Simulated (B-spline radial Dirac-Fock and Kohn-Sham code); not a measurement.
**X-ray scattering factor of Bh¹⁰²⁺**

System: the Bh¹⁰²⁺ ion, 1s2 2s2 2p1 (predicted ground configuration).

Input of the calculation (task.json; shells as n, l, electrons):

```json
{"items": [{
  "Z": 107,
  "q": 102,
  "cfg": [[1, 0, 2], [2, 0, 2], [2, 1, 1]],
  "A": 270,
  "rrms": 5.9733,
  "do": ["scatter"],
  "s": [0.0, 0.05, 0.1, 0.15, 0.2, 0.25, 0.3, 0.35, 0.4, 0.45, 0.5, 0.6, 0.7, 0.8, 0.9, 1.0, 1.1, 1.2, 1.4, 1.6, 1.8, 2.0, 2.5, 3.0, 3.5, 4.0, 5.0, 6.0],
  "pz": [0, 0.1, 0.2, 0.3, 0.4, 0.5, 0.6, 0.8, 1.0, 1.2, 1.4, 1.6, 1.8, 2.0, 2.5, 3.0, 4.0, 5.0, 7.0, 10.0, 15.0, 20.0, 30.0, 40.0, 60.0, 100.0],
  "hv_scatter": [5000, 8047.8, 10000, 20000, 30000, 50000, 100000, 500000]
}]}
```

Run with: `python xray_run.py task.json out`

The computed values come from a radial finite-basis atomic code: Dirac-Fock densities. f₀ is the Fourier transform of the spherical electron density, S the Waller-Hartree incoherent function, and s = sin θ/λ.

| s (Å⁻¹) | f₀ | S |
| --- | --- | --- |
| 0 | 5.000 | 0.000 |
| 0.05 | 5.000 | 0.000 |
| 0.1 | 4.999 | 0.001 |
| 0.15 | 4.999 | 0.002 |
| 0.2 | 4.998 | 0.003 |
| 0.25 | 4.997 | 0.005 |
| 0.3 | 4.995 | 0.008 |
| 0.35 | 4.994 | 0.010 |
| 0.4 | 4.992 | 0.014 |
| 0.45 | 4.990 | 0.017 |
| 0.5 | 4.987 | 0.021 |
| 0.6 | 4.982 | 0.030 |
| 0.7 | 4.975 | 0.041 |
| 0.8 | 4.968 | 0.054 |
| 0.9 | 4.959 | 0.068 |
| 1 | 4.950 | 0.084 |
| 1.1 | 4.939 | 0.101 |
| 1.2 | 4.928 | 0.120 |
| 1.4 | 4.902 | 0.162 |
| 1.6 | 4.873 | 0.210 |
| 1.8 | 4.840 | 0.263 |
| 2 | 4.803 | 0.321 |
| 2.5 | 4.699 | 0.486 |
| 3 | 4.576 | 0.674 |
| 3.5 | 4.439 | 0.878 |
| 4 | 4.289 | 1.093 |
| 5 | 3.966 | 1.527 |
| 6 | 3.630 | 1.936 |

f₀ starts at the number of electrons, 5. The sum of ⟨r²⟩ over the electrons is 0.006907 bohr².
